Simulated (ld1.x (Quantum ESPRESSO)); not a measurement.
## Building the TM potential for Fr (Z = 87) (BP86, non-relativistic).

The input file (ld1.x (Quantum ESPRESSO) 7.5):

```
&input
   title='Fr', zed=87., rel=0, dft='BP', iswitch=3,
   config='[Rn] 6d0 7s1 7p0',
   nld=3, rlderiv=4.55, eminld=-4.0, emaxld=5.0, deld=0.02
 /
 &inputp
   pseudotype=2, tm=.true., lloc=2,
   nlcc=.true., new_core_ps=.true., rcore=1.55,
   file_pseudopw='Fr.UPF', file_wfcaegen='ae.wfc', file_wfcncgen='nc.wfc', file_beta='beta', file_chi='chi'
 /
3
6S  1  0   2.00   0.00  1.90  1.90  0.0
6P  2  1   6.00   0.00  2.30  2.30  0.0
6D  3  2   0.00   0.00  4.20  4.20  0.0
 &test
   configts(1)='6s2 6p6 6d0 7s1 7p0'
 /
```

Command:

```bash
ld1.x < Fr.in > Fr.out
```

The program printed (shortened: banner, matrices, multipoles, cross overlaps and the repeated all-electron block are left out):

```
[... start of the log left out ...]
     --------------------- Generating NC pseudopotential ---------------------

      Generating local pot.: lloc=2, matching radius rcloc =   4.2000

      Computing core charge for nlcc:

       r > 1.56 : true rho core
      Core charge pseudized with two Bessel functions
      Integrated core pseudo-charge :  20.07

      Wfc   6S  rcut= 1.885  Using Troullier-Martins method

      Wfc   6P  rcut= 2.303  Using Troullier-Martins method

       Warning: n=2, l=0 expected 1 nodes, found 2
       Setting wfc to zero for this iteration
       (This warning will only be printed once per wavefunction)

     ------------------- End of pseudopotential generation -------------------

     Computing logarithmic derivative in   4.55107

       Warning: n=1, l=0 expected 0 nodes, found 1
       Setting wfc to zero for this iteration
       (This warning will only be printed once per wavefunction)

       Warning: n=2, l=1 expected 0 nodes, found 1
       Setting wfc to zero for this iteration
       (This warning will only be printed once per wavefunction)

 %%%%%%%%%%%%%%%%%%%%%%%%%%%%%%%%%%%%%%%%%%%%%%%%%%%%%%%%%%%%%%%%%%%%%%%%%%%%%%
     Error in routine run_pseudo (1):
     Errors in PS-KS equation
 %%%%%%%%%%%%%%%%%%%%%%%%%%%%%%%%%%%%%%%%%%%%%%%%%%%%%%%%%%%%%%%%%%%%%%%%%%%%%%

     stopping ...
```

The run stopped because the pseudo-atom solver did not find the valence states with the expected number of nodes, which is the usual sign of a ghost state.

The run took about 0.53 s on one core of a shared server CPU.
